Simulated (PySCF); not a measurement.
Match each property card to its molecule.

Structures:
1. `n1(C)nc(C)c(c1)[NH3+]`
2. `FP(F)P`
3. `C[SiH2]O[SiH2][SiH3]`
4. `C[O][Zr]([N]=C=S)([N]=C=S)[O]C`
5. `O=COC1=CC=NC=C1`
6. `CC(C)(C)B1OCCO1`

Card P (geometry PBE0-D3(BJ)/def2-SVP):
* Rotational constants A, B, C: 0.538, 0.313, 0.257 GHz
* Static isotropic polarisability (PBE0/def2-SVPD): 182.4 au
* HOMO energy (PBE0/def2-SVPD): -7.32 eV
* 13C chemical shifts (computed TMS as zero) by class (GIAO KT2/pcSseg-1 (def2-TZVP on Zr)): 137.3 (2 C), 66.9 (2 C) ppm
* Dipole moment (PBE0/def2-SVPD): 5.05 D
* Lowest singlet excitation (TDDFT PBE0/def2-SVPD): 4.11 eV (302 nm, f = 0.000)
* Strongest line among the 10 lowest singlet transitions (TDDFT PBE0/def2-SVPD): S7 at 5.14 eV (241 nm, f = 0.330)

Card Q (geometry PBE0-D3(BJ)/def2-SVP):
* Rotational constants A, B, C: 6.636, 3.347, 2.609 GHz
* Static isotropic polarisability (PBE0/def2-SVPD): 55.3 au
* Strongest line among the 6 lowest singlet transitions (TDDFT PBE0/def2-SVPD): S2 at 5.93 eV (209 nm, f = 0.321)
* Point group: Cs
* HOMO energy (PBE0/def2-SVPD): -7.42 eV
* Dipole moment (PBE0/def2-SVPD): 2.00 D

Card R (geometry PBE0-D3(BJ)/def2-SVP):
- Rotational constants A, B, C: 4.503, 1.029, 0.960 GHz
- Static isotropic polarisability (PBE0/def2-SVPD): 100.2 au
- HOMO energy (PBE0/def2-SVPD): -7.80 eV
- Strongest line among the 6 lowest singlet transitions (TDDFT PBE0/def2-SVPD): S5 at 7.43 eV (167 nm, f = 0.255)
- Point group: C1
- Lowest singlet excitation (TDDFT PBE0/def2-SVPD): 6.13 eV (202 nm, f = 0.009)

Card S (geometry PBE0-D3(BJ)/def2-SVP):
- Rotational constants A, B, C: 4.471, 1.163, 0.923 GHz
- Static isotropic polarisability (wB97X-D/def2-SVPD): 81.3 au
- Point group: Cs
- Strongest line among the 10 lowest singlet transitions (TDDFT wB97X-D/def2-SVPD): S6 at 6.86 eV (181 nm, f = 0.425)
- Largest of the computed one-bond spin–spin couplings (means over like bonds) (B3LYP/pcJ-1, spin–dipole term left out): 13C–1H +243.7, 13C–1H +188.8 (×2), 13C–1H +177.7 (×2) Hz
- Lowest singlet excitation (TDDFT wB97X-D/def2-SVPD): 5.11 eV (243 nm, f = 0.002)
- Vertical ionisation energy (ΔSCF wB97X-D/def2-SVPD): 9.71 eV

Card T (geometry PBE0-D3(BJ)/def2-SVP):
* Rotational constants A, B, C: 3.514, 1.721, 1.180 GHz
* Static isotropic polarisability (CAM-B3LYP/def2-SVPD): 76.5 au
* 13C chemical shifts (computed TMS as zero) by class (GIAO KT2/pcSseg-1): 134.2 (1 C), 118.9 (1 C), 100.2 (1 C), 42.0 (1 C), 10.2 (1 C) ppm
* Largest of the computed one-bond spin–spin couplings (means over like bonds) (B3LYP/pcJ-1, spin–dipole term left out for some pairs): 13C–1H +201.0, 13C–1H +150.5 (×3), 13C–1H +137.3 (×3), 13C–13C +90.4, 15N–1H -78.9 (×3), 13C–13C +64.3, 13C–13C +58.0, 15N–13C -16.4 Hz
* Lowest triplet excitation (Tamm–Dancoff) (TDA CAM-B3LYP/def2-SVPD): 4.75 eV
* Vertical ionisation energy (ΔSCF CAM-B3LYP/def2-SVPD): 13.38 eV

Card U (geometry PBE0-D3(BJ)/def2-SVP):
* Rotational constants A, B, C: 2.878, 1.147, 1.012 GHz
* Static isotropic polarisability (wB97X-D/def2-SVPD): 89.6 au
* 13C chemical shifts (computed TMS as zero) by class (GIAO B3LYP/pcSseg-1): 69.6 (2 C), 28.8 (3 C), 17.8 (1 C) ppm
* Lowest triplet excitation (Tamm–Dancoff) (TDA wB97X-D/def2-SVPD): 7.35 eV
* Isotropic shieldings of nuclei other than C and H, by class (GIAO B3LYP/pcSseg-1): 62 (1 B), 204 (2 O) ppm

Each SMILES stands for a single optimised conformer of the isolated species (atoms past krypton carry core potentials, spin–orbit coupling is left out). Electronic properties by PySCF. NMR classes are plain means over equivalent atoms (diastereotopic ones count apart unless rotation or inversion swaps them), as if these changed places fast.

**Question.** Which card belongs to which structure?

**Answer.** P = 4, Q = 2, R = 3, S = 5, T = 1, U = 6. What ties each card to its structure:
- 1 (card T), [C5H10N3]+, monoisotopic mass 112.1 u, 8 heavy atoms: 5 C in 5 classes; the least shielded carbon (134.2 ppm) is a substituted aromatic carbon; an asymmetric top with C = 1.180 GHz; polarisability 76.5 au for 60 electrons.
- 2 (card Q), F2H2P2, monoisotopic mass 102.0 u, 4 heavy atoms: an asymmetric top with C = 2.609 GHz, the highest such constant on the cards; polarisability 55.3 au for 50 electrons; dipole 2.00 D.
- 3 (card R), CH10OSi3, monoisotopic mass 122.0 u, 5 heavy atoms: point group C1; an asymmetric top with C = 0.960 GHz; polarisability 100.2 au for 66 electrons.
- 4 (card P), C4H6N2O2S2Zr, monoisotopic mass 267.9 u, 11 heavy atoms: 4 C in 2 classes; the least shielded carbon (137.3 ppm) is a carbon bonded to N and S; an asymmetric top with C = 0.257 GHz, the lowest such constant on the cards; polarisability 182.4 au for 132 electrons; dipole 5.05 D.
- 5 (card S), C6H5NO2, monoisotopic mass 123.0 u, 9 heavy atoms: an asymmetric top with C = 0.923 GHz; polarisability 81.3 au for 64 electrons.
- 6 (card U), C6H13BO2, monoisotopic mass 128.1 u, 9 heavy atoms: 6 C in 3 classes; the least shielded carbon (69.6 ppm) is an sp3 carbon bound to oxygen; an asymmetric top with C = 1.012 GHz; polarisability 89.6 au for 70 electrons.

Time and hardware: 17 timed runs behind this (inputs of 6 to 22 atoms) took 5.8 s to 34 min of wall time each (median 79 s), on one thread of various AMD EPYC, Arm Neoverse and Intel Xeon processors (where recorded). Among them: KT2/pcSseg-1 NMR shielding (18 atoms), 26 s; B3LYP/pcSseg-1 NMR shielding (22 atoms), 32 s; B3LYP/pcJ-1 indirect spin-spin coupling (2 runs, 14 to 18 atoms), 42 to 74 s each; PBE0-D3(BJ)/def2-SVP geometry optimisation (6 runs, 6 to 22 atoms), 13 s to 34 min each; KT2/pcSseg-1 Zr:def2-TZVP NMR shielding (17 atoms), 3.9 min; TDDFT wB97X-D/def2-SVPD (2 runs, 14 to 22 atoms), 3.7 to 8.1 min each. The times give a sense of scale, and aren't a controlled comparison. Some hosts were shared, so the times are rough.
